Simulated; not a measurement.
Relaxation of C2H9AlBFOSi (16 atoms, charge 0, multiplicity 1), to a largest force component of 0.015 eV/Å in at most 40 steps.

Method: RKS LDA/6-31G.

```xyz
16
Properties=species:S:1:pos:R:3:forces:R:3
B -0.062 -2.143 -0.395 -0.10 0.70 1.00
Si 0.798 -0.405 -0.639 -0.03 -0.88 -0.49
C 0.997 -0.053 -2.471 0.60 1.12 -0.50
Al -0.423 1.323 0.325 -1.99 0.57 1.66
F -1.961 0.969 1.232 1.50 0.46 -0.95
C 0.298 3.208 0.357 -0.94 -0.27 0.48
O 1.512 3.248 -0.387 0.31 0.03 -0.61
H -0.395 -2.710 -1.358 -0.37 -0.76 -0.70
H -0.349 -2.476 0.722 0.01 -0.43 0.06
H 2.117 -0.455 0.045 0.66 0.17 0.39
H 1.629 -0.861 -2.894 -0.29 0.13 -0.25
H 1.568 0.925 -2.569 -0.63 -0.72 -0.27
H -0.011 0.014 -2.969 0.79 -0.08 0.15
H -0.437 3.876 -0.127 0.05 0.11 0.07
H 0.475 3.574 1.395 -0.42 0.06 -0.02
H 2.186 2.899 0.226 0.87 -0.21 -0.01
```

**Question.** Where does it end, and by what steps?

**Answer.** It did not converge within its limit. Limits of this set-up: no polarisation functions. After 39 steps the energy has fallen by 1.892 eV; O7 moved furthest, 1.50 Å. Parted: Si2–Al4. Joined: B1–Al4, Si2–O7.

```csv
step,energy less start (eV),largest force component (eV/Å),accepted
0,0.0000,1.993,yes
2,-0.4722,0.806,yes
4,-0.5663,0.213,yes
6,-0.5937,0.179,yes
8,-0.6085,0.077,yes
10,-0.6131,0.136,yes
12,-0.6229,0.133,yes
14,-0.6609,0.374,yes
16,-0.8297,0.822,yes
18,-1.0455,0.531,yes
20,-1.3350,1.067,yes
22,-1.5434,2.103,yes
24,-1.7731,0.204,yes
26,-1.8205,1.119,yes
28,-1.8160,0.898,no
30,-1.8869,0.037,yes
32,-1.8886,0.035,yes
34,-1.8894,0.027,yes
36,-1.8903,0.070,yes
38,-1.8915,0.147,yes
39,-1.8921,0.141,yes
```

```xyz
16
Properties=species:S:1:pos:R:3
B -0.252 -0.969 -0.032
Si 1.299 -0.077 -0.806
C 1.516 0.234 -2.666
Al -1.130 0.679 0.825
F -2.542 1.046 1.749
C -0.040 2.349 0.487
O 1.077 1.813 -0.327
H -0.978 -1.427 -0.898
H 0.062 -1.761 0.840
H 2.705 -0.177 -0.207
H 1.851 -0.702 -3.153
H 2.267 1.014 -2.890
H 0.549 0.520 -3.119
H -0.574 3.117 -0.105
H 0.376 2.806 1.406
H 1.758 2.467 -0.613
```

Time of the run: 4.4 min on 1 thread of Arm Neoverse V1, on a shared host, peak memory 0.21 GiB.
